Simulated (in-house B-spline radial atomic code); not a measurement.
**PBE hybrid excitations of Bh⁷⁺**

Method: PBE hybrid with 0 exact exchange. Computed with a B-spline radial code for spherical atoms: linear response of the closed shell [Rn] 5f14 with the functional's adiabatic kernel; scalar-relativistic (spin-free one-electron X2C), finite nucleus, no spin-orbit coupling, no double excitations, S, P, D and F terms only; shells from n = 4 respond. Only terms of natural parity with L up to 3 were computed.

Spin-orbit coupling is strong here, so these LS terms don't match observed levels.

Command:
```bash
python run_td.py task.json out
```
Settings (radii: box in bohr, nucleus in fm):
```
Z                        107
electrons                100
configuration            [Rn] 5f14
hamiltonian              x2c
method                   pbeh
box_radius               12.81
exact_exchange_fraction  0
rms_radius               5.97332
intervals                68
```

Time taken, with all properties: 11 s on 1 thread of Arm Neoverse N1, on a shared host.

The lowest states, in the order of their Tamm-Dancoff energies; the method's threshold (minus the highest occupied level) is 122.23 eV. Labels give the largest channel, * marks a mixed state, and oscillator strengths are full-response dipole values. Semilocal kernels can invert the small singlet-triplet splittings of Rydberg terms. Energies in eV:

| state | full response | Tamm-Dancoff | oscillator strength |
| --- | --- | --- | --- |
| 5f → 6d 3P | 41.04 | 41.09 | - |
| 5f → 6d 3F | 41.56 | 41.58 | - |
| 5f → 6d 1F | 42.36 | 42.38 | - |
| 5f → 6d 1P | ? | ? | ? |
| 6p → 6d 3P | 46.34 | 46.39 | - |
| 6p → 6d 3F | ? | ? | - |
| 5f → 7s 3F | 48.49 | 48.49 | - |

Problem. Where does 5f → 6d 1P lie?

Solution. At 43.66 eV in full response, 43.81 eV in Tamm-Dancoff, oscillator strength 0.112.

Problem. Where does 6p → 6d 3F lie?

Solution. At 46.66 eV in full response, 46.70 eV in Tamm-Dancoff.

Problem. How large is the singlet-triplet splitting of 5f → 6d (F terms) in Tamm-Dancoff?

Solution. 0.796 eV, from the unrounded values.

Problem. What polarisabilities and dispersion coefficient does the method give?

Solution. Dipole 2.472 bohr³, quadrupole 2.9 bohr⁵, C6 12.8 hartree·bohr⁶ for two such species.
